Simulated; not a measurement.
The numbers below are computed, except where a source is named.
Correlation energies from several functionals, in hartree. Species: O4+ [He] 2s2; Xe [Xe]; P4+ [Ne] 3s1. Code: a radial shooting solver on a logarithmic mesh with Libxc functionals. Model: non-relativistic Kohn-Sham, LDA (Slater exchange, Perdew-Wang correlation), spin-polarised, spherical densities, point nucleus. Every spin shell is full or empty, so the densities are truly spherical. Functionals are evaluated on that one density, not self-consistently.

| functional | O4+ | Xe | P4+ |
|---|---|---|---|
| PW92 | -0.30734 | -5.1782 | -0.93605 |
| VWN5 | -0.30876 | -5.2002 | -0.94085 |
| PZ | -0.30678 | -5.1789 | -0.93317 |
| Wigner | -0.20645 | -2.8817 | -0.55049 |
| Chachiyo | -0.30141 | -5.1109 | -0.92057 |
| PBE | -0.10068 | -2.9155 | -0.40661 |
| PBEsol | -0.12470 | -3.2951 | -0.48244 |
| P86 | -0.12091 | -3.3069 | -0.46320 |
| OP (B88) | -0.13390 | -2.6667 | -0.45204 |
| SCAN | -0.10279 | -2.9078 | -0.40555 |
| B95 | -0.13190 | -3.5537 | -0.49644 |
| Tao-Mo | -0.079117 | -2.8172 | -0.36897 |

Run times: 3 timed runs behind this took 0.12 to 0.31 s of wall time each, on one thread (processor not recorded).
